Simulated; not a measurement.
## Nudged elastic band run: SiH15C20

The input (input.yaml):

```yaml
crystal:
  lattice:
    - [5.048742, 0.0, 0.0]
    - [0.0, 5.048742, 0.0]
    - [0.0, 0.0, 18.135561]
  atoms:
    - { symbol: H, position: [0.4277868, 0.0, 0.0551403] }
    - { symbol: H, position: [0.0722132, 0.0, 0.0551403] }
    - { symbol: H, position: [0.9277868, 0.0, 0.0551403] }
    - { symbol: H, position: [0.5722132, 0.0, 0.0551403] }
    - { symbol: H, position: [0.4277868, 0.5, 0.0551403] }
    - { symbol: H, position: [0.0722132, 0.5, 0.0551403] }
    - { symbol: H, position: [0.9277868, 0.5, 0.0551403] }
    - { symbol: H, position: [0.5722132, 0.5, 0.0551403] }
    - { symbol: C, position: [0.25, 0.0, 0.0901378] }
    - { symbol: C, position: [0.75, 0.0, 0.0901378] }
    - { symbol: C, position: [0.25, 0.5, 0.0901378] }
    - { symbol: C, position: [0.75, 0.5, 0.0901378] }
    - { symbol: C, position: [0.25, 0.25, 0.1393505] }
    - { symbol: C, position: [0.75, 0.25, 0.1393505] }
    - { symbol: C, position: [0.25, 0.75, 0.1393505] }
    - { symbol: C, position: [0.75, 0.75, 0.1393505] }
    - { symbol: C, position: [-0.0002185, 0.25111015, 0.18496347] }
    - { symbol: C, position: [0.50021801, 0.25110989, 0.18496331] }
    - { symbol: C, position: [-0.00012614, 0.74984148, 0.19251062] }
    - { symbol: C, position: [0.50012747, 0.74984122, 0.19251058] }
    - { symbol: C, position: [0.00018827, 0.01476405, 0.2391463] }
    - { symbol: C, position: [0.49981285, 0.0147642, 0.23914592] }
    - { symbol: C, position: [-0.00034055, 0.48383923, 0.23878528] }
    - { symbol: C, position: [0.50034128, 0.48383922, 0.23878453] }
    - { symbol: C, position: [0.25000176, 0.09372259, 0.27933909], spin: 0.32 }
    - { symbol: C, position: [0.75000138, 0.08901893, 0.28411407] }
    - { symbol: C, position: [0.25000248, 0.41079598, 0.28361428] }
    - { symbol: C, position: [0.75000148, 0.41217565, 0.28367585] }
    - { symbol: H, position: [0.749992, 0.0057303, 0.33996362] }
    - { symbol: H, position: [0.25000322, 0.49317799, 0.33975725] }
    - { symbol: H, position: [0.74998663, 0.49727856, 0.33947467] }
    - { symbol: Si, position: [0.75930806, 0.30480548, 0.53415188] }
    - { symbol: H, position: [0.51677188, 0.18473471, 0.50130191] }
    - { symbol: H, position: [1.00007551, 0.18653793, 0.49982561] }
    - { symbol: H, position: [0.75766158, 0.59684916, 0.52125687] }
    - { symbol: H, position: [0.76264916, 0.25359825, 0.61525445] }
magnetization:
  spin_polarized: true
basis:
  ecutwfc: 420.0
kpoints:
  mp_grid: { grid: [3, 3, 1] }
hamiltonian:
  xc: pbe
  pseudopotentials: { kind: paw, paw: { folder: soft_1 } }
scf:
  occupations: { method: fermi_dirac, width: 0.05 }
  lower_state_search: "off"
neb:
  images: 5
  f_tol: 0.03
  initial_path: idpp
  max_iterations: 60
  constraints: [{ sites: [0, 1, 2, 3, 4, 5, 6, 7, 8, 9, 10, 11, 12, 13, 14, 15] }]
  final_atoms:
    - { symbol: H, position: [0.42778688, 0.0, 0.05514028] }
    - { symbol: H, position: [0.07221316, 0.0, 0.05514028] }
    - { symbol: H, position: [0.92778692, 0.0, 0.05514028] }
    - { symbol: H, position: [0.5722132, 0.0, 0.05514028] }
    - { symbol: H, position: [0.42778688, 0.50000004, 0.05514028] }
    - { symbol: H, position: [0.07221316, 0.50000004, 0.05514028] }
    - { symbol: H, position: [0.92778692, 0.50000004, 0.05514028] }
    - { symbol: H, position: [0.5722132, 0.50000004, 0.05514028] }
    - { symbol: C, position: [0.25000002, 0.0, 0.09013782] }
    - { symbol: C, position: [0.75000006, 0.0, 0.09013782] }
    - { symbol: C, position: [0.25000002, 0.50000004, 0.09013782] }
    - { symbol: C, position: [0.75000006, 0.50000004, 0.09013782] }
    - { symbol: C, position: [0.25000002, 0.25000002, 0.13935053] }
    - { symbol: C, position: [0.75000006, 0.25000002, 0.13935053] }
    - { symbol: C, position: [0.25000002, 0.75000006, 0.13935053] }
    - { symbol: C, position: [0.75000006, 0.75000006, 0.13935053] }
    - { symbol: C, position: [-0.00020284, 0.25113522, 0.18496776] }
    - { symbol: C, position: [0.50020366, 0.25113656, 0.18496751] }
    - { symbol: C, position: [-0.00012006, 0.74986655, 0.19250747] }
    - { symbol: C, position: [0.50012094, 0.74986761, 0.19250739] }
    - { symbol: C, position: [0.00017919, 0.01477499, 0.23915766] }
    - { symbol: C, position: [0.49982573, 0.0147766, 0.23915765] }
    - { symbol: C, position: [-0.00038288, 0.48388421, 0.23878064] }
    - { symbol: C, position: [0.50038535, 0.48388563, 0.23878044] }
    - { symbol: C, position: [0.2500044, 0.0938388, 0.27935449] }
    - { symbol: C, position: [0.75000249, 0.08904434, 0.28412067] }
    - { symbol: C, position: [0.25000085, 0.41097068, 0.28358955] }
    - { symbol: C, position: [0.75000088, 0.41226537, 0.2836903] }
    - { symbol: H, position: [0.75001258, 0.00589926, 0.33998623] }
    - { symbol: H, position: [0.2500033, 0.49376366, 0.33969347] }
    - { symbol: H, position: [0.75000564, 0.49703815, 0.33950864] }
    - { symbol: Si, position: [1.25640995, 0.1637738, 0.51985258] }
    - { symbol: H, position: [1.01331822, 0.03682855, 0.48948418] }
    - { symbol: H, position: [1.49702399, 0.03257182, 0.48935205] }
    - { symbol: H, position: [1.25889332, 0.45093304, 0.50023387] }
    - { symbol: H, position: [1.25649404, 0.13743941, 0.60192178] }
  order_check: true
```

Run as:

```bash
$ dft run input.yaml --threads 4 --pin off --max-ram 10240MiB --backend cpu --events-out ev --progress --plain --runs-dir out
```

Output, in part (warnings, iteration lines):

```
NEB end point (image 0): max|allowed force component| = 4.200e-3 eV/Å (the criterion of neb.relax_end_points is 1.000e-2)
NEB end point (image 6): max|allowed force component| = 6.159e-3 eV/Å (the criterion of neb.relax_end_points is 1.000e-2)
NEB iter   1: max|band force component| = 7.700e-1 eV/Å  barrier→ = 0.0922 eV  barrier← = 0.1010 eV  Δτ_max = 0.1352 Å  (98 SCF iters)
NEB iter   2: max|band force component| = 1.713e-1 eV/Å  barrier→ = 0.0052 eV  barrier← = 0.0140 eV  CI = image 3  Δτ_max = 0.0449 Å  (37 SCF iters)
NEB iter   3: max|band force component| = 8.856e-2 eV/Å  barrier→ = -0.0004 eV  barrier← = 0.0084 eV  CI = image 1  Δτ_max = 0.0146 Å  (30 SCF iters)
NEB iter   4: max|band force component| = 2.414e-2 eV/Å  barrier→ = -0.0004 eV  barrier← = 0.0084 eV  CI = image 1  CI's point: of a kind that is not told: the force calls were inconclusive, a negative curvature could not be distinguished from the path's own, the only one lies far off the path, or fixed occupations may fill a level only in part  Δτ_max = 0.0000 Å  (336 SCF iters)
```

The run converged. The highest image is an end point: on this band no image between the ends rises above it. Limits of this set-up: coarse k mesh, slab without dipole correction, no dispersion correction for a molecule that may bind weakly.

Final band:

| image | path coordinate (Å) | energy (eV) |
| --- | --- | --- |
| 0 | 0.00 | 0.000 |
| 1 | 0.93 | 0.000 |
| 2 | 1.93 | -0.001 |
| 3 | 2.92 | -0.002 |
| 4 | 3.91 | -0.004 |
| 5 | 4.90 | -0.007 |
| 6 | 5.90 | -0.009 |

Run time: 7.7 min on 4 threads of AMD EPYC 7R13 Processor (Zen 3) (shared host), peak memory 2.7 GiB.
